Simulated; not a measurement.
Basis-set extrapolation for CH$_{7}$AlO$_{3}$Si (`C[O][Al]([OH])[O][SiH3]`) (PBE0-D4/def2-TZVP geometry, frozen core). Multiplicity 1, RHF reference.

```
                      def2-TZVPP   def2-QZVPP
                 HF  -797.744468  -797.775063
    MP2 correlation    -1.082413    -1.167248
CCSD(T) correlation    -1.159683      not run
```

Energies in hartree. Use E(X) = E(∞) + A·exp(−7.88·√X) for Hartree–Fock and E(X) = E(∞) + B·X^(−2.97) for correlation, with X = 3 and 4, and add CCSD(T) minus MP2 of the smaller set to the MP2 limit.

Q: What is the CCSD(T) energy at the basis-set limit?

A: HF limit: -797.775063 + (-0.030595) × 0.13774 = -797.77928. MP2 limit: -1.167248 + (-0.084835) × 0.74074 = -1.23009. Higher-order term: -1.159683 − (-1.082413) = -0.07727. Total: -799.08664 hartree, 114.5 kcal/mol below CCSD(T)/def2-TZVPP.

Wall time of a run on this molecule: PBE0-D4/def2-TZVP vibrational analysis, 93 s. It ran on one NVIDIA H100 GPU, with 2 threads of AMD EPYC 7R13. Shared host and GPU; development build.
